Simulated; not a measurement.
Relaxation of C$_{2}$H$_{8}$AlCl (12 atoms, charge 0, multiplicity 1), to a largest force component of 0.03 eV/Å in at most 50 steps.

Level of theory: RKS revPBE/def2-SVP.

```xyz
12
Properties=species:S:1:pos:R:3
Al 0.007 -0.103 -0.114
H 0.010 -0.223 1.463
C 1.760 -0.093 -1.027
H 2.166 -1.126 -1.119
H 1.699 0.323 -2.055
H 2.517 0.493 -0.464
C -1.748 -0.088 -1.020
H -2.385 -0.943 -0.700
H -2.310 0.833 -0.748
H -1.672 -0.117 -2.127
Cl 0.070 2.859 1.608
H 0.046 1.564 1.971
```

Task: Where does it end, and by what steps?

Result: The forces met the threshold. The force dipped under the threshold on the way, but the program's further checks kept it going. After 20 steps the energy has fallen by 1.457 eV; Cl11 moved furthest, 1.47 Å. Parted: Al1–H2 (1.58 → 3.02 Å), Cl11–H12 (1.35 → 3.36 Å). Joined: Al1–Cl11 (3.43 → 2.15 Å), H2–H12 (1.86 → 0.77 Å).

```json
{"step": "0", "energy less start (eV)": "0.0000", "largest force component (eV/Å)": "0.783", "accepted": "yes"}
{"step": "1", "energy less start (eV)": "-0.0481", "largest force component (eV/Å)": "0.209", "accepted": "yes"}
{"step": "2", "energy less start (eV)": "-0.0562", "largest force component (eV/Å)": "0.379", "accepted": "yes"}
{"step": "3", "energy less start (eV)": "-0.0854", "largest force component (eV/Å)": "0.247", "accepted": "yes"}
{"step": "4", "energy less start (eV)": "-0.1115", "largest force component (eV/Å)": "0.287", "accepted": "yes"}
{"step": "5", "energy less start (eV)": "-0.1468", "largest force component (eV/Å)": "1.140", "accepted": "yes"}
{"step": "6", "energy less start (eV)": "-0.2516", "largest force component (eV/Å)": "1.764", "accepted": "yes"}
{"step": "7", "energy less start (eV)": "-0.6477", "largest force component (eV/Å)": "1.595", "accepted": "yes"}
{"step": "8", "energy less start (eV)": "-1.0989", "largest force component (eV/Å)": "1.033", "accepted": "yes"}
{"step": "9", "energy less start (eV)": "-1.3271", "largest force component (eV/Å)": "1.145", "accepted": "yes"}
{"step": "10", "energy less start (eV)": "-1.3473", "largest force component (eV/Å)": "1.772", "accepted": "yes"}
{"step": "11", "energy less start (eV)": "-1.3931", "largest force component (eV/Å)": "0.530", "accepted": "yes"}
{"step": "12", "energy less start (eV)": "-1.4375", "largest force component (eV/Å)": "0.353", "accepted": "yes"}
{"step": "13", "energy less start (eV)": "-1.3843", "largest force component (eV/Å)": "1.071", "accepted": "no"}
{"step": "14", "energy less start (eV)": "-1.4508", "largest force component (eV/Å)": "0.044", "accepted": "yes"}
{"step": "15", "energy less start (eV)": "-1.4540", "largest force component (eV/Å)": "0.037", "accepted": "yes"}
{"step": "16", "energy less start (eV)": "-1.4556", "largest force component (eV/Å)": "0.030", "accepted": "yes"}
{"step": "17", "energy less start (eV)": "-1.4562", "largest force component (eV/Å)": "0.017", "accepted": "yes"}
{"step": "18", "energy less start (eV)": "-1.4565", "largest force component (eV/Å)": "0.017", "accepted": "yes"}
{"step": "19", "energy less start (eV)": "-1.4566", "largest force component (eV/Å)": "0.014", "accepted": "yes"}
{"step": "20", "energy less start (eV)": "-1.4567", "largest force component (eV/Å)": "0.012", "accepted": "yes"}
```

```xyz
12
Properties=species:S:1:pos:R:3
Al 0.025 0.897 -0.595
H -0.008 -0.408 2.123
C 1.762 0.046 -0.963
H 1.705 -1.063 -0.930
H 2.111 0.321 -1.984
H 2.550 0.378 -0.256
C -1.740 0.108 -0.970
H -1.745 -0.995 -0.831
H -2.542 0.545 -0.339
H -2.024 0.298 -2.030
Cl 0.063 2.917 0.142
H 0.004 0.337 2.299
```

Time of the run: 35 s on 2 threads of Arm Neoverse V2, with other jobs on the host, peak memory 0.14 GiB.
